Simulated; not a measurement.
Reactions of C2H4FNO (`NC(F)=CO`).

Calculated with an electronic-structure code (gas phase, PBE0-D4/def2-TZVP geometries, no zero-point term in ΔE). CBS: MP2 limit from def2 TZ/QZ plus the TZ coupled-cluster correction, frozen cores. This one scheme is used for every species, atoms too. Double bonds are as drawn, so ΔE can hold a change between cis and trans. DFT in def2-TZVPP. Open shells (•) are unrestricted, without spin–orbit coupling. Spin–orbit coupling would lower the free atoms: a little for C, F, O. One conformer a species, not always the lowest.

| reaction | r2SCAN-D4 (kJ/mol) | ωB97M-V (kJ/mol) | B2PLYP (kJ/mol) | CCSD(T)/CBS(def2) (kJ/mol) |
| --- | --- | --- | --- | --- |
| `N/C(F)=C\O` + NH₃ → `N/C=C(\N)F` + H₂O | -11 | -12 | -12 | -17 |
| `N/C(F)=C\O` → `FC1NCO1` | 42 | 35 | 44 | 39 |
| `N/C(F)=C\O` + HCl → `O/C=C(/F)Cl` + NH₃ | 28 | 33 | 31 | 30 |
| `N/C(F)=C\O` + H₂O → `N/C(O)=C\O` + H–F | 1 | 1 | 0 | -5 |
| `N/C(F)=C\O` + HCl → `N/C(Cl)=C\O` + H–F | -13 | -12 | -14 | -24 |
| `N/C(F)=C\O` + SiH₄ → `N/C(F)=C/[SiH3]` + H₂O | -92 | -89 | -88 | -95 |
| `N/C(F)=C\O` + H–F → `OC=C(F)F` + NH₃ | 44 | 47 | 48 | 55 |
| `N/C(F)=C\O` → 2 C• + F• + 4 H• + N• + O• | 3560 | 3570 | 3518 | 3547 |
| `N/C(F)=C\O` → `C/N=C(/O)F` | -57 | -51 | -55 | -48 |

Largest T1 diagnostic: 0.012, for `C/N=C(/O)F`.

Wall times of runs on species here (2 to 11 atoms): PBE0-D4/def2-TZVPP single point (14 runs), 0.15 to 4.3 s each; PBE0-D4/def2-TZVP vibrational analysis (12 runs), 0.8 s to 3.1 min each. They ran on 2 to 4 threads of various AMD EPYC and Arm Neoverse processors (where recorded). Some hosts were shared, and the program was a development build.
